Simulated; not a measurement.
Reactions of C4H11N, SMILES `CCCNC`.

Computed with an electronic-structure code on PBE0-D4/def2-TZVP structures; ΔE is electronic, products minus reactants. CBS: MP2 limit from def2 TZ/QZ plus the TZ coupled-cluster correction, frozen cores. This one scheme is used for every species. Functionals use def2-TZVPP. Triplets are unrestricted, without spin–orbit coupling. For Ge, V outer-core shells are correlated without core-valence functions, which leaves a few kJ/mol of doubt a bond. Scalar relativity is left out up to krypton. Each species was taken in one conformer, which may not be the lowest.

```json
{"reaction": "`CCCNC` + `[O]=[V]([OH])([OH])[OH]` → `C[O][V](=[O])([OH])[OH]` + `CCCN`", "B2PLYP (kcal/mol)": "3.1", "PBE-D4 (kcal/mol)": "4.2", "r2SCAN-D4 (kcal/mol)": "3.9", "CCSD(T)/CBS(def2) (kcal/mol)": "4.6"}
{"reaction": "`CCCNC` + `[CH3][Ge]([OH])([OH])[OH]` → `C[O][Ge]([CH3])([OH])[OH]` + `CCNC`", "B2PLYP (kcal/mol)": "11.9", "PBE-D4 (kcal/mol)": "12.4", "r2SCAN-D4 (kcal/mol)": "12.2", "CCSD(T)/CBS(def2) (kcal/mol)": "13.3"}
{"reaction": "`CCCNC` + `[OH][Al]([OH])[OH]` → `C[O][Al]([OH])[OH]` + `CCCN`", "B2PLYP (kcal/mol)": "6.7", "PBE-D4 (kcal/mol)": "7.4", "r2SCAN-D4 (kcal/mol)": "7.1", "CCSD(T)/CBS(def2) (kcal/mol)": "8.0"}
{"reaction": "`CCCNC` + `CC(N)S` → `CSC(C)N` + `CCNC`", "B2PLYP (kcal/mol)": "-3.2", "PBE-D4 (kcal/mol)": "-4.0", "r2SCAN-D4 (kcal/mol)": "-4.0", "CCSD(T)/CBS(def2) (kcal/mol)": "-2.6"}
{"reaction": "`CCCNC` + CH₃NH₂ → `CNCNC` + `CC`", "B2PLYP (kcal/mol)": "1.7", "PBE-D4 (kcal/mol)": "1.8", "r2SCAN-D4 (kcal/mol)": "1.7", "CCSD(T)/CBS(def2) (kcal/mol)": "3.0"}
{"reaction": "`CCCNC` + `[CH3][GeH]([OH])[F]` → `CC[O][GeH]([CH3])[F]` + `CNC`", "B2PLYP (kcal/mol)": "9.7", "PBE-D4 (kcal/mol)": "10.3", "r2SCAN-D4 (kcal/mol)": "10.2", "CCSD(T)/CBS(def2) (kcal/mol)": "11.3"}
{"reaction": "`CCCNC` + `SS` → `CNCSS` + `CC`", "B2PLYP (kcal/mol)": "-6.0", "PBE-D4 (kcal/mol)": "-8.1", "r2SCAN-D4 (kcal/mol)": "-7.4", "CCSD(T)/CBS(def2) (kcal/mol)": "-5.2"}
{"reaction": "`CCCNC` + `CCCCO` → `CCCCCCCO` + CH₃NH₂", "B2PLYP (kcal/mol)": "-3.2", "PBE-D4 (kcal/mol)": "-3.2", "r2SCAN-D4 (kcal/mol)": "-3.6", "CCSD(T)/CBS(def2) (kcal/mol)": "-4.7"}
{"reaction": "`CCCNC` + `CC` → `CCCCNC` + CH₄", "B2PLYP (kcal/mol)": "-1.7", "PBE-D4 (kcal/mol)": "-2.1", "r2SCAN-D4 (kcal/mol)": "-2.5", "CCSD(T)/CBS(def2) (kcal/mol)": "-2.4"}
{"reaction": "`CCCNC` → `[CH2]` (triplet) + `CCCN`", "B2PLYP (kcal/mol)": "94.7", "PBE-D4 (kcal/mol)": "98.9", "r2SCAN-D4 (kcal/mol)": "91.6", "CCSD(T)/CBS(def2) (kcal/mol)": "96.9"}
```

Largest T1 diagnostic: 0.032, for `[O]=[V]([OH])([OH])[OH]`, so its coupled-cluster energy is less sure.

Wall times of runs on species here (3 to 24 atoms): PBE-D4/def2-TZVPP single point (24 runs), 0.3 to 4.5 s each on 2 to 4 threads, plus one NVIDIA H100 GPU for 5 of the runs; r2SCAN-D4/def2-TZVPP single point (24 runs), 0.6 to 8 s each on 2 to 4 threads, plus one NVIDIA H100 GPU for 5 of the runs; PBE0-D4/def2-TZVP relaxation (24 runs), 0.85 to 38 s each on 2 to 4 threads, plus one NVIDIA H100 GPU for 5 of the runs; PBE0-D4/def2-TZVP vibrational analysis (17 runs), 1.7 s to 3.7 min each on 2 to 4 threads, plus one NVIDIA H100 GPU for one of the runs. They ran on various AMD EPYC, Arm Neoverse and Intel Xeon processors (where recorded). Some hosts and some GPUs were shared, so the times are rough. The program was a development build.
